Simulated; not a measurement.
All-electron atom: the protactinium ion Pa3+ in [Rn] 5f2. All-electron calculation, scalar-relativistic Kohn-Sham, PBEsol, spin-polarised, spherical densities, finite nucleus; open shells are filled with parallel spins first (spin-orbit coupling, left out, can overturn this in heavy ions); Fermi nuclear charge, rms radius 5.6995 fm. Program: a radial shooting solver on a logarithmic mesh with Libxc functionals.

Normalised radial functions P(r) = r R(r), r in bohr:

r,5d down,5f down
0.001786,0.0001,0.0000
0.002402,0.0002,0.0000
0.003204,0.0005,0.0000
0.004307,0.0011,0.0000
0.005791,0.0025,0.0000
0.007785,0.0053,0.0000
0.01038,0.0111,0.0001
0.01396,0.0231,0.0003
0.01877,0.0466,0.0010
0.02503,0.0883,0.0026
0.03366,0.1602,0.0070
0.04525,0.2661,0.0176
0.06084,0.3899,0.0415
0.08115,0.4715,0.0878
0.1091,0.4113,0.1691
0.1467,0.1140,0.2814
0.1972,-0.3535,0.3861
0.263,-0.6673,0.4043
0.3536,-0.4733,0.2549
0.4754,0.2512,-0.0745
0.6392,1.0001,-0.4771
0.8526,1.2187,-0.7716
1.146,0.8881,-0.8592
1.541,0.4150,-0.7488
2.055,0.1263,-0.5386
2.763,0.0213,-0.3075
3.715,0.0017,-0.1331
4.995,0.0001,-0.0389

5d down: eigenvalue -114.82 eV, 2 radial nodes at r = 0.158, 0.435 bohr, <r> = 0.906 bohr, 90 % of the charge inside 1.32 bohr. 5f down (empty): eigenvalue -23.709 eV, 1 radial node at r = 0.449 bohr, <r> = 1.49 bohr, 90 % of the charge inside 2.40 bohr.

Cost: the calculation behind this took 0.42 s on one thread (processor not recorded).
